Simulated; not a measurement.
All-electron atom: Ru+ in [Kr] 4d7. Method: Dirac Kohn-Sham, OLYP, spin-unpolarised, spherical densities, point nucleus; open shells fill j = l - 1/2 first; computed with a radial shooting solver on a logarithmic mesh with Libxc functionals.

Normalised radial functions P(r) = r R(r) (large component), r in bohr:

r	3d5/2	4p1/2	4d3/2
0.003753	0.0001	0.0087	0.0000
0.004334	0.0002	0.0109	0.0001
0.005046	0.0003	0.0138	0.0001
0.005874	0.0004	0.0176	0.0002
0.006784	0.0006	0.0221	0.0002
0.007897	0.0009	0.0281	0.0003
0.009121	0.0014	0.0353	0.0005
0.01062	0.0022	0.0448	0.0008
0.01236	0.0034	0.0568	0.0012
0.01428	0.0050	0.0708	0.0017
0.01662	0.0077	0.0888	0.0026
0.01919	0.0114	0.1094	0.0038
0.02234	0.0172	0.1353	0.0056
0.02601	0.0257	0.1655	0.0084
0.03004	0.0373	0.1978	0.0120
0.03497	0.0549	0.2352	0.0176
0.04039	0.0784	0.2721	0.0249
0.04702	0.1130	0.3102	0.0356
0.05474	0.1606	0.3432	0.0503
0.06321	0.2211	0.3649	0.0688
0.07359	0.3047	0.3710	0.0941
0.08499	0.4057	0.3541	0.1243
0.09894	0.5374	0.3053	0.1632
0.1152	0.6947	0.2197	0.2086
0.133	0.8641	0.1035	0.2560
0.1549	1.0564	-0.0503	0.3071
0.1803	1.2488	-0.2220	0.3537
0.2082	1.4143	-0.3794	0.3864
0.2424	1.5500	-0.5105	0.4000
0.2799	1.6217	-0.5718	0.3843
0.3259	1.6211	-0.5431	0.3298
0.3794	1.5353	-0.4047	0.2321
0.4381	1.3804	-0.1782	0.1007
0.5101	1.1570	0.1328	-0.0713
0.5891	0.9152	0.4514	-0.2526
0.6858	0.6614	0.7572	-0.4445
0.7983	0.4380	0.9784	-0.6156
0.922	0.2704	1.0760	-0.7390
1.073	0.1456	1.0534	-0.8146
1.24	0.0721	0.9333	-0.8306
1.443	0.0299	0.7432	-0.7940
1.68	0.0106	0.5350	-0.7147
1.94	0.0033	0.3561	-0.6145
2.259	0.0008	0.2083	-0.4973
2.609	0.0002	0.1124	-0.3876
3.037	0.0000	0.0516	-0.2830
3.535	0.0000	0.0205	-0.1957
4.083	0.0000	0.0074	-0.1305
4.753	0.0000	0.0021	-0.0788
5.489	0.0000	0.0005	-0.0443
6.39	0.0000	0.0001	-0.0212
7.439	0.0000	0.0000	-0.0088
8.592	0.0000	0.0000	-0.0032
10	0.0000	0.0000	-0.0009
11.55	0.0000	0.0000	-0.0002
13.45	0.0000	0.0000	0.0000

3d5/2: eigenvalue -279.46 eV, 0 radial nodes, <r> = 0.385 bohr, 90 % of the charge inside 0.612 bohr. 4p1/2: eigenvalue -56.068 eV, 2 radial nodes at r = 0.148, 0.479 bohr, <r> = 1.11 bohr, 90 % of the charge inside 1.64 bohr. 4d3/2: eigenvalue -12.577 eV, 1 radial node at r = 0.480 bohr, <r> = 1.62 bohr, 90 % of the charge inside 2.62 bohr.

Run time: the run behind this took 0.13 s of wall time on one thread (processor not recorded).
